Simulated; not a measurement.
A set of 12 reactions (ligand exchange), with CCSD(T)/CBS values in kJ/mol:

| reaction | ΔE |
| --- | --- |
| `[CH3][GeH2][NH][SiH3]` + H–F → `[CH3][GeH2][F]` + `N[SiH3]` | -43.1 |
| `BOC(O)[SiH3]` + `[OH][AlH][CH2]F` → `F[CH2][AlH][O][SiH3]` + `BOCO` | -137.6 |
| `NB(O)[SiH](F)F` + `S[SiH](Cl)Cl` → `F[SiH](F)S[SiH](Cl)Cl` + `NBO` | -99.6 |
| `B[NH][GaH][O][SiH3]` + NH₃ → `[NH2][GaH][O][SiH3]` + `BN` | -5.9 |
| `[AlH2][O]C[SiH2]S` + H₂S → `S[SiH2]S` + `C[O][AlH2]` | -68.2 |
| `C=N[SiH](C)F` + H–F → `C[SiH](F)F` + `C=N` | -101.2 |
| `BOC(O)[SiH3]` + `OCO` → `OCO[SiH3]` + `BOCO` | -105.0 |
| `CO[SiH](N)S` + CH₃NH₂ → `CN[SiH](N)S` + CH₃OH | 41.0 |
| `BCCS` + `C=CN[SiH2]Cl` → `BN(C=C)[SiH2]Cl` + `CCS` | -130.6 |
| `NB(O)[SiH](F)F` + CH₃NH₂ → `CNB(N)O` + `F[SiH2]F` | -110.1 |
| `O[SiH2]S[SiH2]Cl` + `N[SiH](O)O` → `O[SiH2]N[SiH](O)O` + `S[SiH2]Cl` | -1.2 |
| `B[NH][GaH][O][SiH3]` + `S[CH2][GeH3]` → `BS[CH2][GeH3]` + `[NH2][GaH][O][SiH3]` | 28.9 |

Isolated molecules relaxed with PBE0-D4/def2-TZVP; ΔE leaves out vibrations. CCSD(T)/CBS is the MP2 limit (def2-TZVPP, def2-QZVPP) plus CCSD(T) − MP2 in def2-TZVPP, frozen cores. This one scheme is used for every species. Functionals use def2-TZVPP. B3LYP here is the variant with VWN-RPA as its local correlation; programs differ in this. For Ga, Ge outer-core shells are correlated without core-valence functions, which leaves a few kJ/mol of doubt a bond. Scalar relativity is left out up to krypton. Each species was taken in one conformer, which may not be the lowest.

Question: Give the mean, mean absolute and largest difference (level minus CCSD(T)/CBS, kJ/mol) for: PBE-D4, r2SCAN-D4, B3LYP-D4, ωB97M-V, B2PLYP, r2SCAN, PBE0, HF/def2-TZVPP, SCS-MP2/def2-TZVPP, CCSD/def2-TZVPP, CCSD(T)/def2-TZVPP, HF/def2-QZVPP, SCS-MP2/def2-QZVPP, CCSD/CBS(def2). (Estimate.)

Answer: The calculation gave: 
```
             level  mean  mean absolute  largest
            PBE-D4   4.6            8.5     17.8
         r2SCAN-D4  -1.5            3.7    -14.6
          B3LYP-D4   0.0            2.8    -11.5
           ωB97M-V  -0.6            3.0    -11.3
            B2PLYP  -2.2            4.6    -15.5
            r2SCAN  -1.8            4.1    -17.0
              PBE0   1.3            5.7    -12.7
     HF/def2-TZVPP  -7.7           14.5    -30.4
SCS-MP2/def2-TZVPP  -2.5            3.9     -8.7
   CCSD/def2-TZVPP  -0.9            3.8     -7.5
CCSD(T)/def2-TZVPP   0.0            2.1     -5.1
     HF/def2-QZVPP  -8.3           15.2    -32.2
SCS-MP2/def2-QZVPP  -2.7            3.6     -8.3
    CCSD/CBS(def2)  -0.9            2.3     -4.3
```

The largest T1 diagnostic in the set is 0.014, for `BOC(O)[SiH3]` (customary mark 0.02).

CCSD(T)/CBS is a level of theory with its own doubt, and the functionals carry their triple-zeta basis error, so these figures describe this set and don't rank the functionals.

Wall times of runs on species here (2 to 13 atoms): PBE-D4/def2-TZVPP single point (41 runs), 0.2 to 5.5 s each on 2 to 4 threads, plus one NVIDIA H100 GPU for 2 of the runs; r2SCAN-D4/def2-TZVPP single point (41 runs), 0.45 to 8 s each on 2 to 4 threads, plus one NVIDIA H100 GPU for 2 of the runs; MP2/def2-QZVPP single point (30 runs), 4.7 to 40 s each on 2 to 4 threads, plus one NVIDIA H100 GPU for 2 of the runs; PBE0-D4/def2-TZVP vibrational analysis (35 runs), 1.2 s to 3.7 min each on 2 to 4 threads, plus one NVIDIA H100 GPU for 2 of the runs. They ran on various AMD EPYC, Arm Neoverse and Intel Xeon processors (where recorded). Some hosts and some GPUs were shared, and the program was a development build.
